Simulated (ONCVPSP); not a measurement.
## Scattering properties, ONCV potential for manganese (Mn)

Mn, optimised norm-conserving Vanderbilt (ONCV), made with ONCVPSP 4.0.1 (PBEsol, scalar-relativistic). Core [Ar], reference 3d5 4s2. Waves: 4s: rc 2.35 bohr, ncon 3, nbas 7, qcut 2.9 1/bohr, 1 projector; p scattering state at 0.04 Ha: rc 2.00 bohr, ncon 4, nbas 8, qcut 4.9 1/bohr, 3 projectors, debl 3.4 Ha; 3d: rc 1.45 bohr, ncon 5, nbas 9, qcut 13.1 1/bohr, 2 projectors, debl 4 Ha. Local part: polynomial inside 1.35 bohr (lpopt 1, dvloc0 0 Ha). Core correction: Teter function, fcfact 5, rcfact 1.5.

The phase is arctan(r·R′/R) of the radial function R(r), unwrapped; energies in Ha, scanned from -2 to 5 Ha. A pole is an energy at which the radial function vanishes at the test radius. The pseudo phase is shifted by a multiple of π to meet the all-electron one at the reference energy, and phase errors are pseudo minus all-electron; the curves can meet again beyond the range given. Levels narrower than the energy grid can be missing from the lists of poles.

```
channel  radius (bohr)  reference energy (Ha)  poles, all-electron  poles, pseudo  unbroken range about the reference energy with phases within 0.05 rad  phase error 1 Ha above the reference energy (rad)
      s           2.38                  -0.19                 1.23    -0.59, 1.23                                                            -0.4 to 2.2                                             +0.003
      p           2.03                   0.04          -1.93, 3.02           3.02                                                             above -1.7                                             -0.001
      d           1.47                  -0.25                 0.55           0.55                                                        the whole range                                             +0.000
```

Note: ghosts flagged at negative energy: s at -16.2 eV, p at -61.2 eV; no localised positive-energy state flagged. A true bound ghost makes a file unfit for plane-wave use.

Phases in the s channel:

| E (Ha) | all-electron | pseudo |
| --- | --- | --- |
| -1.98 | 1.258 | 4.388 |
| -1.62 | 1.196 | 4.323 |
| -1.26 | 1.091 | 4.211 |
| -0.90 | 0.877 | 3.969 |
| -0.54 | 0.305 | 0.479 |
| -0.18 | -0.708 | -0.708 |
| 0.18 | -1.202 | -1.198 |
| 0.54 | -1.398 | -1.394 |
| 0.90 | -1.504 | -1.501 |
| 1.26 | -1.577 | -1.578 |
| 1.62 | -1.640 | -1.648 |
| 1.98 | -1.707 | -1.733 |
| 2.34 | -1.799 | -1.881 |
| 2.70 | -1.968 | -2.348 |
| 3.06 | -2.450 | -3.873 |
| 3.42 | -3.704 | -4.389 |
| 3.78 | -4.276 | -4.537 |
| 4.14 | -4.458 | -4.610 |
| 4.50 | -4.546 | -4.657 |
| 4.86 | -4.598 | -4.693 |

Cost: the ONCVPSP run behind this took 3.7 s (wall time) on one thread (processor not recorded).
